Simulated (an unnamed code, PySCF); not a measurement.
Mean bond length (Å) of eight silicon and germanium compounds: PBE-D3(BJ) beside TPSSh-D3(BJ), computed with the unnamed code and PySCF for isolated molecules in the bases named; differences from unrounded values. The eight are the first of their class met in an unordered collection, after screening for sound electronic states; none was chosen by its value. Each level has its own optimised geometry.

| molecule | basis | TPSSh-D3(BJ) | PBE-D3(BJ) | difference |
|---|---|---|---|---|
| C₃H₇NSi, SMILES C1=CN(C1)[SiH3] | def2-SVP | 1.365 | 1.374 | 0.009 |
| germylmethylgermane (CH8Ge2), SMILES [GeH3][CH2][GeH3] | def2-SVP | 1.538 | 1.548 | 0.010 |
| CH7NOSi3, SMILES O[Si@H]1N=C([SiH3])[SiH2]1 | def2-SVP | 1.606 | 1.619 | 0.012 |
| H7NO2Si2, SMILES N[Si](O)(O)[SiH3] | def2-SVP | 1.442 | 1.452 | 0.009 |
| C3H6N2Si, SMILES N#CC/C=N/[SiH3] | def2-SVP | 1.360 | 1.369 | 0.009 |
| C2H4FNSi, SMILES C1[SiH2][C@H](F)N=1 | def2-SVP | 1.462 | 1.471 | 0.010 |
| C2H10O2Si2, SMILES CO[Si@@](C)(O)[SiH3] | def2-SVP | 1.403 | 1.412 | 0.009 |
| disilinane (C4H12Si2), SMILES [SiH2]1CCCC[SiH2]1 | def2-SVP | 1.421 | 1.429 | 0.008 |

PBE-D3(BJ) lies below TPSSh-D3(BJ) in 0 and above it in 8 of the eight; the mean signed difference is 0.009 and the largest 0.012 Å.
